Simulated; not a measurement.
**Energy profile**

The step: CH₆FNSn ([CH3][NH][SnH2][F]) → CH₅NSn ([CH3][N][SnH2]) + HF; bonds formed: F2–H5; bonds broken: Sn1–F2, N3–H5 (atoms numbered as in the saddle structure below).

Sn1  (-1.161, -0.237, -0.990)
F2  (0.666, -2.061, -1.072)
N3  (0.160, -0.302, 0.394)
C4  (0.727, 0.821, 1.091)
H5  (0.689, -1.360, -0.214)
H6  (-2.037, -1.538, -1.604)
H7  (-1.737, 1.304, -1.503)
H8  (0.627, 0.684, 2.175)
H9  (0.267, 1.786, 0.846)
H10  (1.799, 0.902, 0.877)
(Å)

Electronic energies by CCSD(T) at an estimated basis limit (MP2 extrapolated from triple and quadruple zeta, plus CCSD(T) − MP2 in triple zeta), on PBE0-D4/def2-TZVP structures; CH6FNSn, singlet; no counterpoise correction. Computed with an electronic-structure code (basis: def2-TZVPP and def2-QZVPP); correlated methods freeze the cores. Filled d shells of the heavier atoms are correlated. Core potentials replace the inner electrons of the atoms past krypton. The def2 sets are not built for correlating such inner shells, so the correlated values are less sure here. Extrapolation: Hartree–Fock as exp(−7.88 √X), correlation as X^−2.97.

**Question.** Give the profile in kcal/mol, counted from the start structure. (Judge from chemistry; the value comes from the calculation.)

**Answer.** The calculation gives:
| point | kcal/mol |
| --- | --- |
| start structure | 0.00 |
| saddle | 61.72 |
| end structure | 55.07 |
| separated: CH5NSn (linked as [CH3][N][SnH2]; Sn1, N3, C4, H6, H7, H8, H9, H10; singlet) + HF (F2, H5; singlet) | 69.41 |

T1 diagnostic: at most 0.023. The restricted Hartree–Fock reference is unstable towards an unrestricted one at one or more of these structures.

For scale, one of the runs: CCSD(T)/def2-TZVPP, 227 basis functions, launched by `dft run in.yaml --threads 4 --pin off --events-out ev --progress --plain --max-ram 9574MiB`. Hardware: 4 CPU threads of an Arm Neoverse V2, shared host. Wall time 2.8 min; peak host memory 4.4 GiB.
